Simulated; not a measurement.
Reactions of `FC[SiH2]BS`.

Gas-phase electronic energies from the program, PBE0-D4/def2-TZVP geometries. CCSD(T)/CBS adds triple-zeta CCSD(T) − MP2 to the extrapolated MP2 energy (def2 sets, frozen cores). This one scheme is used for every species. DFT in def2-TZVPP. Each species was taken in one conformer, which may not be the lowest.

```json
{"reaction": "`FC[SiH2]BS` + `N[SiH](O)F` → `O[SiH](F)NBS` + `FC[SiH3]`", "MP2/CBS(def2) (kJ/mol)": "-122", "ωB97X-V (kJ/mol)": "-119", "B2PLYP (kJ/mol)": "-123"}
{"reaction": "`FC[SiH2]BS` + H₂ → `C[SiH2]BS` + H–F", "MP2/CBS(def2) (kJ/mol)": "-149", "ωB97X-V (kJ/mol)": "-127", "B2PLYP (kJ/mol)": "-134"}
{"reaction": "`FC[SiH2]BS` + PH₃ → `PBS` + `FC[SiH3]`", "MP2/CBS(def2) (kJ/mol)": "-38", "ωB97X-V (kJ/mol)": "-31", "B2PLYP (kJ/mol)": "-35"}
{"reaction": "`FC[SiH2]BS` + NH₃ → `N[SiH2]CF` + `BS`", "MP2/CBS(def2) (kJ/mol)": "-66", "ωB97X-V (kJ/mol)": "-62", "B2PLYP (kJ/mol)": "-67"}
{"reaction": "`FC[SiH2]BS` + `O[SiH2]F` → `F[SiH2]OBS` + `FC[SiH3]`", "MP2/CBS(def2) (kJ/mol)": "-129", "ωB97X-V (kJ/mol)": "-128", "B2PLYP (kJ/mol)": "-133"}
{"reaction": "`FC[SiH2]BS` + CH₃OH → `CO[SiH2]CF` + `BS`", "MP2/CBS(def2) (kJ/mol)": "-113", "ωB97X-V (kJ/mol)": "-108", "B2PLYP (kJ/mol)": "-114"}
{"reaction": "`FC[SiH2]BS` + silanol → `[SiH3]O[SiH2]BS` + fluoromethane", "MP2/CBS(def2) (kJ/mol)": "-137", "ωB97X-V (kJ/mol)": "-130", "B2PLYP (kJ/mol)": "-135"}
{"reaction": "`FC[SiH2]BS` + H₂ → `BS` + `FC[SiH3]`", "MP2/CBS(def2) (kJ/mol)": "-30", "ωB97X-V (kJ/mol)": "-35", "B2PLYP (kJ/mol)": "-41"}
{"reaction": "`FC[SiH2]BS` + H₂ → `B[SiH2]CF` + H₂S", "MP2/CBS(def2) (kJ/mol)": "100", "ωB97X-V (kJ/mol)": "86", "B2PLYP (kJ/mol)": "87"}
```

Task: Give the CCSD(T)/CBS values in the same order. (Estimate.)

Result: the program gave: -117, -141, -32, -60, -125, -107, -133, -31, 91 kJ/mol.

Largest T1 diagnostic: 0.016, for `PBS`.

Wall-clock times of runs on species here (2 to 12 atoms): PBE0-D4/def2-TZVPP single point (21 runs), 0.05 to 4.6 s each on 2 to 4 threads; wB97X-V/def2-TZVPP single point (21 runs), 0.15 to 12 s each on 2 to 4 threads; CCSD(T)/def2-TZVPP single point (21 runs), 0.1 s to 4.4 min each on 2 to 4 threads, plus one NVIDIA H100 GPU for one of the runs; PBE0-D4/def2-TZVP vibrational analysis (18 runs), 0.15 s to 3.4 min each on 2 to 4 threads. They ran on various AMD EPYC, Arm Neoverse and Intel Xeon processors (where recorded). Some hosts and some GPUs were shared with other jobs. The program was a development build.
